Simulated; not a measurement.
```yaml
crystal:
  periodic: [false, false, false]
  atoms:
    - {symbol: Co, position_ang: [-0.010780, 0.284654, -0.264968]}
    - {symbol: C, position_ang: [-1.180838, 0.244148, 1.630359]}
    - {symbol: C, position_ang: [-0.078086, 1.137033, 1.736238]}
    - {symbol: C, position_ang: [1.123579, 0.379759, 1.648842]}
    - {symbol: C, position_ang: [0.760393, -0.975657, 1.423188]}
    - {symbol: C, position_ang: [-0.657825, -1.059174, 1.411188]}
    - {symbol: H, position_ang: [-2.233717, 0.513829, 1.709247]}
    - {symbol: H, position_ang: [-0.142890, 2.208930, 1.926225]}
    - {symbol: H, position_ang: [2.136164, 0.770805, 1.744792]}
    - {symbol: H, position_ang: [1.447140, -1.815314, 1.316067]}
    - {symbol: H, position_ang: [-1.239430, -1.973513, 1.293831]}
    - {symbol: P, position_ang: [1.780885, 0.163620, -1.628408]}
    - {symbol: H, position_ang: [2.993357, -0.323515, -1.062894]}
    - {symbol: H, position_ang: [2.366255, 1.327284, -2.219567]}
    - {symbol: H, position_ang: [1.865164, -0.608916, -2.829374]}
    - {symbol: P, position_ang: [-1.767943, -0.002255, -1.648926]}
    - {symbol: H, position_ang: [-1.764992, -0.745225, -2.871616]}
    - {symbol: H, position_ang: [-2.474868, 1.107409, -2.210491]}
    - {symbol: H, position_ang: [-2.921598, -0.633911, -1.103733]}
basis:
  gaussian: {orbitals: def2-TZVP, initial_orbitals: start.molden}
magnetization: {spin_polarized: true, initial_magnetization: 2}
hamiltonian: {xc: {name: CAM-B3LYP}, dispersion: d4}
scf: {omitted_lower_state_checks: [starts]}
output: {orbitals: {seedname: orbitals}}
```

The file start.molden holds the orbitals of an earlier run on this structure, at another level or in another basis.

```sh
$ dft run in.yaml --threads 4 --pin off --events-out ev --progress --plain --max-ram 4787MiB
```

Q: Does this run fit into the memory that it is given?

A: No. It has 340 basis functions, and the program plans for 6 GiB where 5 GiB are given.

The CAM-B3LYP-D4/def2-TZVP single point behind this (19 atoms in its input) lasted 6.5 s of wall time on 4 threads of Arm Neoverse V1. The host was shared, and the program was a development build.
